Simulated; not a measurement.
Question: Fr III, configuration [Xe] 4f14 5d10 6p5 7p2 (not the ground configuration). Method: Dirac Kohn-Sham, PW91, spin-unpolarised, spherical densities, point nucleus; open shells are shared between the two j in proportion to 2j + 1; computed with a radial shooting solver on a logarithmic mesh with Libxc functionals.

Spin-orbit splittings of the eigenvalues, e(l+1/2) - e(l-1/2), with zeta = 2 splitting/(2l+1) and mean radii in bohr:

| shell | occ. | splitting (eV) | zeta (eV) | <r> j=l-1/2 | <r> j=l+1/2 |
|---|---|---|---|---|---|
| 2p | 6 | 2911 | 1941 | 0.05010 | 0.05966 |
| 3p | 6 | ? | ? | 0.1506 | 0.1679 |
| 3d | 10 | 137.6 | 55.03 | 0.1453 | 0.1505 |
| 4p | 6 | 167.1 | 111.4 | 0.3495 | 0.3849 |
| 4d | 10 | 31.08 | 12.43 | 0.3850 | 0.3959 |
| 4f | 14 | 7.625 | 2.178 | 0.3943 | 0.4000 |
| 5p | 6 | 35.96 | 23.98 | 0.7880 | 0.8695 |
| 5d | 10 | 5.068 | 2.027 | 1.006 | 1.037 |
| 6p | 5 | 6.052 | 4.035 | 1.871 | 2.067 |
| 6d | 0 | 0.6059 | 0.2424 | 2.820 | 2.903 |
| 7p | 2 | 1.200 | 0.7997 | 4.243 | 4.577 |

Estimate the 3p splitting.

Answer: 660.6 eV (zeta = 440.4 eV).

Timing: the run behind this needed 0.21 s on one thread (processor not recorded).
